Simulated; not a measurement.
A set of 12 reactions (group exchange), with CCSD(T)/CBS values in kJ/mol:

```
                                                                reaction     ΔE
  `C[B]([GaH2])[TeH]` + `N[SiH2]CF` → `N[SiH2]C(F)[TeH]` + `C[BH][GaH2]`  109.0
`[CH3][AlH][CH2][GaH2]` + `[AlH3]` → `[AlH2][CH2][GaH2]` + `[CH3][AlH2]`    0.9
      `[AlH2][CH2][AlH2]` + `C=CCl` → `[AlH2]/[CH]=C/Cl` + `[CH3][AlH2]`    6.4
                     `[CH3][GaH][NH2]` + `C#C` → `C#[C][GaH][CH3]` + NH₃    9.7
                          `CCCCCCCCCC#N` + CH₃SH → `CCCCCCCCCCS` + `C#N`   15.5
                                           `CBOCO` + CH₄ → `CBOCC` + H₂O  -21.4
    `C[O][GeH]([CH3])[SiH3]` + `C#CS` → `[SiH3]C#CS` + `C[O][GeH2][CH3]`  -27.8
                       `C[O][SnH2][Se]C` + BH₃ → `B[Se]C` + `C[O][SnH3]`  -15.8
                     `O[SiH](Cl)CCl` + `CC=O` → `O=CC[SiH](O)Cl` + `CCl`   -7.0
            `C=C1CC1[SiH3]` + `C[SiH2]O` → `C[SiH](O)[SiH3]` + `C=C1CC1`   13.0
                       `C[Se]P` + `C1N[SiH2]1` → `P[SiH]1CN1` + `C[SeH]`   -3.1
                     `O[SiH](Cl)CCl` + GeH₄ → `O[SiH](Cl)[GeH3]` + `CCl`   -7.6
```

Calculated with an electronic-structure code (gas phase, PBE0-D4/def2-TZVP geometries, no zero-point term in ΔE). CCSD(T)/CBS is the MP2 limit (def2-TZVPP, def2-QZVPP) plus CCSD(T) − MP2 in def2-TZVPP, frozen cores. This one scheme is used for every species. DFT in def2-TZVPP. B3LYP here is the variant with VWN-RPA as its local correlation; programs differ in this. def2 core potentials past Kr. For Ga, Ge, Se, Sn, Te outer-core shells are correlated without core-valence functions, which leaves a few kJ/mol of doubt a bond. Scalar relativity is left out up to krypton. One conformer a species, not always the lowest.

Task: Give the mean, mean absolute and largest difference (level minus CCSD(T)/CBS, kJ/mol) for: PBE0-D4, B3LYP-D4, B2PLYP, PBE, r2SCAN, PBE0, B3LYP, HF/def2-TZVPP, SCS-MP2/def2-TZVPP, CCSD(T)/def2-TZVPP, HF/def2-QZVPP, MP2/def2-QZVPP, MP2/CBS(def2), CCSD/CBS(def2). (Best estimate.)

Result: The calculation gave: 
```tsv
level	mean	mean absolute	largest
PBE0-D4	-1.2	5.2	-11.2
B3LYP-D4	0.2	3.6	10.3
B2PLYP	-0.8	3.2	9.8
PBE	-3.2	7.0	-21.7
r2SCAN	-1.3	4.7	-14.4
PBE0	-2.4	5.7	-15.9
B3LYP	-1.7	5.0	13.5
HF/def2-TZVPP	0.2	5.4	16.4
SCS-MP2/def2-TZVPP	0.1	3.7	-9.7
CCSD(T)/def2-TZVPP	-0.8	2.8	-10.8
HF/def2-QZVPP	0.2	5.6	-16.4
MP2/def2-QZVPP	0.7	3.2	9.2
MP2/CBS(def2)	1.0	3.4	9.0
CCSD/CBS(def2)	0.0	0.6	1.9
```

The largest T1 diagnostic in the set is 0.014, for `C[B]([GaH2])[TeH]` (customary mark 0.02).

CCSD(T)/CBS is a level of theory with its own doubt, and the functionals carry their triple-zeta basis error, so these figures describe this set and don't rank the functionals.

Wall-clock times of runs on species here (3 to 33 atoms): PBE0-D4/def2-TZVPP single point (45 runs), 0.2 to 19 s each on 2 to 11 threads, plus one NVIDIA H100 GPU for 3 of the runs; CCSD(T)/def2-QZVPP single point (16 runs), 1.4 s to 6.2 min each on 2 to 4 threads, plus one NVIDIA H100 GPU for 3 of the runs; PBE0-D4/def2-TZVP relaxation (45 runs), 0.8 s to 3.8 min each on 2 to 11 threads, plus one NVIDIA H100 GPU for 6 of the runs; PBE0-D4/def2-TZVP vibrational analysis (38 runs), 0.8 s to 5 min each on 2 to 4 threads, plus one NVIDIA H100 GPU for 2 of the runs. They ran on various AMD EPYC, Arm Neoverse and Intel Xeon processors (where recorded). Some hosts and some GPUs were shared, and the program was a development build.
